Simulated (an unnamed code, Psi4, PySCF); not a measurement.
System: LiCl, charge 0, multiplicity 1. SMILES: [Cl-].[Li+]
Geometry: optimised at B3LYP-D3(BJ)/def2-TZVP (unnamed code).

Quantity: vertical triplet-singlet gap, E(triplet) - E(singlet), in eV. Terms: 6-31G* and kin with 6d, 5d where marked; spin-orbit terms left out; 6-311+G** with 5d, 6d on Na to Ar in the unnamed code; frozen cores in correlated levels; non-relativistic; UHF or UKS for open shells; each state is the SCF solution reached for its charge and spin. First-principles rows: single points at B3LYP-D3(BJ) geometries (unnamed code). Levels can end on unlike triplets.

| level | program | vertical triplet-singlet gap, E(triplet) - E(singlet) (eV) |
|---|---|---|
| PBE/6-311+G** | unnamed code | 5.27 |
| B3LYP/STO-3G | unnamed code | 4.82 |
| B3LYP/3-21G | unnamed code | 5.18 |
| B3LYP/6-31G* | unnamed code | 5.19 |
| wB97X-D/6-31G* | Psi4 | 5.41 |
| MP2/6-311+G** | unnamed code | 5.09 |
| PBE/def2-TZVPD | unnamed code | 5.23 |
| PBE0/def2-TZVPD | unnamed code | 5.20 |
| M06-2X/def2-TZVPD | PySCF | 5.41 |

No value to compare with is used here. The 6 habitual levels span 4.82 (B3LYP/STO-3G) to 5.41 eV (wB97X-D/6-31G*); M06-2X/def2-TZVPD gives 5.41.

The levels are drawn from those run, B3LYP/6-31G* more often than the rest, none by its result; runs whose electronic state is in doubt are left out.
